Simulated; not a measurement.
Reactions of Cl2FH3OSSi2, SMILES `O[SiH2]S[Si](F)(Cl)Cl`.

Calculated with an electronic-structure code (gas phase, PBE0-D4/def2-TZVP geometries, no zero-point term in ΔE). CBS: MP2 limit from def2 TZ/QZ plus the TZ coupled-cluster correction, frozen cores. This one scheme is used for every species. Functionals use def2-TZVPP. For Ge outer-core shells are correlated without core-valence functions, which leaves a few kJ/mol of doubt a bond. Scalar relativity is left out up to krypton. Each species was taken in one conformer, which may not be the lowest.

```
                                                                           reaction  B2PLYP (kcal/mol)
                  `O[SiH2]S[Si](F)(Cl)Cl` + `FBS` → `O[SiH2]SBF` + `F[Si](S)(Cl)Cl`                2.7
     `O[SiH2]S[Si](F)(Cl)Cl` + `[OH][GeH3]` → `F[Si](Cl)(Cl)[O][GeH3]` + `O[SiH2]S`              -18.1
                  `O[SiH2]S[Si](F)(Cl)Cl` + `OBF` → `O[SiH2]OBF` + `F[Si](S)(Cl)Cl`               -8.5
`O[SiH2]S[Si](F)(Cl)Cl` + `C=C[SiH](O)O` → `C=C[SiH](O)O[SiH2]O` + `F[Si](S)(Cl)Cl`              -13.2
                   `O[SiH2]S[Si](F)(Cl)Cl` + CH₃SH → `CS[Si](F)(Cl)Cl` + `O[SiH2]S`                0.3
                        `O[SiH2]S[Si](F)(Cl)Cl` + H₂ → `O[SiH3]` + `F[Si](S)(Cl)Cl`               12.3
        `O[SiH2]S[Si](F)(Cl)Cl` + `O[SiH2]F` → `O[SiH2]O[SiH2]F` + `F[Si](S)(Cl)Cl`              -13.4
```

(1) Give the CCSD(T)/CBS values in the same order. (Best estimate.)

Largest T1 diagnostic: 0.014, for `FBS`.

## Answers

(1) Computed: 3.3, -17.0, -6.8, -12.3, 0.8, 14.8, -11.8 kcal/mol.

Wall-clock times of runs on species here (2 to 15 atoms): PBE0-D4/def2-TZVPP single point (17 runs), 0.05 to 10 s each on 2 to 4 threads, plus one NVIDIA H100 GPU for 3 of the runs; PBE0-D4/def2-TZVP vibrational analysis (13 runs), 0.15 s to 2.9 min each on 2 to 4 threads, plus one NVIDIA H100 GPU for one of the runs. They ran on various AMD EPYC, Arm Neoverse and Intel Xeon processors (where recorded). Some hosts and some GPUs were shared with other jobs. The program was a development build.
